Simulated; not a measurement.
Program: an electronic-structure code. Geometries: PBE0-D4/def2-TZVP. ΔE: electronic, gas phase. CBS: MP2 limit from def2 TZ/QZ plus the TZ coupled-cluster correction, frozen cores. Functionals use def2-TZVPP. B3LYP here is the variant with VWN-RPA as its local correlation; programs differ in this. def2 core potentials past Kr. For Br, Te outer-core shells are correlated without core-valence functions, which leaves a few kJ/mol of doubt a bond. Scalar relativity is left out up to krypton. One conformer a species, not always the lowest.

Reaction (ligand exchange at the Si–C bond): `[SiH3]C(Br)Br` + `[CH3][AlH][TeH]` → `[CH3][AlH][Te][SiH3]` + `BrCBr`

Q: Is it downhill or uphill in electronic energy at CCSD(T)/CBS, and by how much? (An estimate is asked.)

A: Computed: Downhill: ΔE = -15.7 kcal/mol.

Q: What do these levels give: r2SCAN, PBE0, B3LYP, HF/def2-QZVPP, MP2/CBS(def2), CCSD/CBS(def2)? (Estimate.)

A: The calculation gave: r2SCAN -16.4, PBE0 -17.3, B3LYP -15.8, HF/def2-QZVPP -16.9, MP2/CBS(def2) -16.9, CCSD/CBS(def2) -15.8 kcal/mol.

Largest T1 diagnostic among the species: 0.011.

Wall times of runs on species here (5 to 11 atoms): PBE0-D4/def2-TZVPP single point (4 runs), 1.6 to 5.5 s each; CCSD(T)/def2-TZVPP single point (4 runs), 11 s to 4.3 min each. They ran on 2 to 4 threads of Arm Neoverse V1 or Arm Neoverse V2. The hosts were shared, and the program was a development build.
